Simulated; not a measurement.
A made-up structure of C₂H₂BO, doublet:

```xyz
6
angstrom
C 0.6182 0.7681 0.1514
C -0.1609 -0.4737 0.1425
B -0.9823 -1.9164 0.2219
O -1.3801 -0.9488 -0.8470
H 0.4181 1.6555 -0.6524
H 1.4871 0.9154 0.9837
```

It is relaxed with PBE-D4/def2-SVP and then PBE0-D4/def2-TZVP. Atoms count as bonded within 1.22 times the sum of their covalent radii (H–H: 0.88 Å). The end point is not checked to be a true minimum.

Task: Does its bonding change? (A judgement: the text doesn't fix the answer.)

Result: By the calculation: No: no bond forms or breaks.

Where it ends: The first stage lowers the energy by 1.61 eV in 8 steps. It ends as C₂H₂BO ([CH2][C]1[B][O]1):
```xyz
6
angstrom
C 0.5520 0.6858 0.1353
C -0.1437 -0.4229 0.1273
B -0.8772 -1.7111 0.1982
O -1.2321 -0.8469 -0.7563
H 0.3730 1.4778 -0.5826
H 1.3279 0.8174 0.8782
```

Labels in which every atom is bracketed show which atoms are joined, not bond orders.

For scale, one of the runs: PBE0-D4/def2-TZVP relaxation, 136 basis functions, launched by `dft run in.yaml --threads 2 --pin off --events-out ev --progress --plain --max-ram 4352MiB`. The run took about 27 s on 2 CPU threads of an Arm Neoverse V1 (shared host).
